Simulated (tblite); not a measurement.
C₆H₁₃PSi.
Atom-mapped SMILES: `[CH2:1]=[C:2]([CH3:3])[P:4]1[CH2:5][CH:6]([SiH3:7])[CH2:8]1` (hydrogens: H9, H10 on C1; H11, H12, H13 on C3; H14, H15 on C5; H16 on C6; H17, H18, H19 on Si7; H20, H21 on C8)

A start from a force field or distance geometry was refined with GFN2-xTB geometry optimisation, gas phase (tblite). Values at the start:

```json
{"coordinate": "C1=C2", "start": "1.331 Å"}
{"coordinate": "C1–H9", "start": "1.084 Å"}
{"coordinate": "C1–H10", "start": "1.094 Å"}
{"coordinate": "C2–C3", "start": "1.496 Å"}
{"coordinate": "C2–P4", "start": "1.864 Å"}
{"coordinate": "C3–H11", "start": "1.109 Å"}
{"coordinate": "P4–C5", "start": "1.834 Å"}
{"coordinate": "C5–C6", "start": "1.551 Å"}
{"coordinate": "C5–H14", "start": "1.097 Å"}
{"coordinate": "C5–H15", "start": "1.099 Å"}
{"coordinate": "C6–Si7", "start": "1.933 Å"}
{"coordinate": "C6–H16", "start": "1.093 Å"}
{"coordinate": "Si7–H17", "start": "1.489 Å"}
{"coordinate": "C1–C2–P4", "start": "117.1°"}
{"coordinate": "C2–P4–C5", "start": "102.2°"}
{"coordinate": "C3–C2–P4", "start": "119.2°"}
{"coordinate": "P4–C5–C6", "start": "89.6°"}
{"coordinate": "C5–P4–C8", "start": "76.4°"}
{"coordinate": "C5–C6–Si7", "start": "113.8°"}
{"coordinate": "C5–C6–C8", "start": "94.2°"}
{"coordinate": "Si7–C6–C8", "start": "113.5°"}
{"coordinate": "C1–C2–P4–C5", "start": "70°"}
{"coordinate": "C2–P4–C5–C6", "start": "79°"}
{"coordinate": "C2–P4–C8–C6", "start": "-77°"}
{"coordinate": "C5–C6–C8–P4", "start": "-27°"}
```

Task: How do these coordinates change at the GFN2-xTB level?

Result: 
```json
{"coordinate": "P4–C5", "GFN2-xTB (Å or °)": "1.878", "change": "+0.044"}
{"coordinate": "C6–Si7", "GFN2-xTB (Å or °)": "1.900", "change": "-0.033"}
{"coordinate": "Si7–H17", "GFN2-xTB (Å or °)": "1.464", "change": "-0.025"}
{"coordinate": "C2–P4", "GFN2-xTB (Å or °)": "1.839", "change": "-0.025"}
{"coordinate": "C3–H11", "GFN2-xTB (Å or °)": "1.088", "change": "-0.021"}
{"coordinate": "C1–H10", "GFN2-xTB (Å or °)": "1.079", "change": "-0.015"}
{"coordinate": "C5–C6", "GFN2-xTB (Å or °)": "1.537", "change": "-0.014"}
{"coordinate": "C5–H15", "GFN2-xTB (Å or °)": "1.088", "change": "-0.011"}
{"coordinate": "C1–H9", "GFN2-xTB (Å or °)": "1.078", "change": "-0.006"}
{"coordinate": "C5–H14", "GFN2-xTB (Å or °)": "1.092", "change": "-0.005"}
{"coordinate": "C1=C2", "GFN2-xTB (Å or °)": "1.327", "change": "-0.004"}
{"coordinate": "C2–C3", "GFN2-xTB (Å or °)": "1.500", "change": "+0.004"}
{"coordinate": "C6–H16", "GFN2-xTB (Å or °)": "1.095", "change": "+0.002"}
{"coordinate": "C1–C2–P4", "GFN2-xTB (Å or °)": "121.0", "change": "+3.9"}
{"coordinate": "C3–C2–P4", "GFN2-xTB (Å or °)": "115.9", "change": "-3.3"}
{"coordinate": "C5–C6–Si7", "GFN2-xTB (Å or °)": "116.8", "change": "+3.0"}
{"coordinate": "Si7–C6–C8", "GFN2-xTB (Å or °)": "116.2", "change": "+2.7"}
{"coordinate": "C2–P4–C5", "GFN2-xTB (Å or °)": "99.9", "change": "-2.3"}
{"coordinate": "P4–C5–C6", "GFN2-xTB (Å or °)": "91.7", "change": "+2.1"}
{"coordinate": "C5–C6–C8", "GFN2-xTB (Å or °)": "95.8", "change": "+1.6"}
{"coordinate": "C5–P4–C8", "GFN2-xTB (Å or °)": "74.8", "change": "-1.6"}
{"coordinate": "C1–C2–P4–C5", "GFN2-xTB (Å or °)": "55", "change": "-15"}
{"coordinate": "C5–C6–C8–P4", "GFN2-xTB (Å or °)": "-20", "change": "+7"}
{"coordinate": "C2–P4–C8–C6", "GFN2-xTB (Å or °)": "-81", "change": "-4"}
{"coordinate": "C2–P4–C5–C6", "GFN2-xTB (Å or °)": "81", "change": "+2"}
```

The energy falls by 5.9 kcal/mol over 117 L-BFGS steps, the largest force on an atom goes from 1.99 to 0.009 eV/Å, and the atoms move by 0.267 Å rms after alignment. The bond that changes most is P4–C5 (phosphine phosphorus to sp3 carbon bound to phosphorus), which lengthens by 0.044 Å. Bonds longer at the end by more than 0.005 Å: 2 of 21; shorter: 13. Among the dihedrals that turn most is C3–C2–P4–C8, from -36° to -57°. Rotational constants go from 2741, 782.9, 753.5 to 2787, 773.2, 754.7 MHz.

Its GFN2-xTB frequencies are all real (lowest 41 cm⁻¹). The numbers are those of one conformer. 3 starts were optimised and ended at 0.00, 0.72 and 0.74 kcal/mol (GFN2-xTB); the lowest of these is shown.

All values are computed, not measured.

Wall-clock times with 21 atoms in the input: GFN2-xTB harmonic vibrations run, 0.98 s; GFN2-xTB geometry optimisation, 1 s. They ran on one thread of Arm Neoverse V1. Each time covers all that its run computed. The hosts were shared with other jobs, which can slow a run.
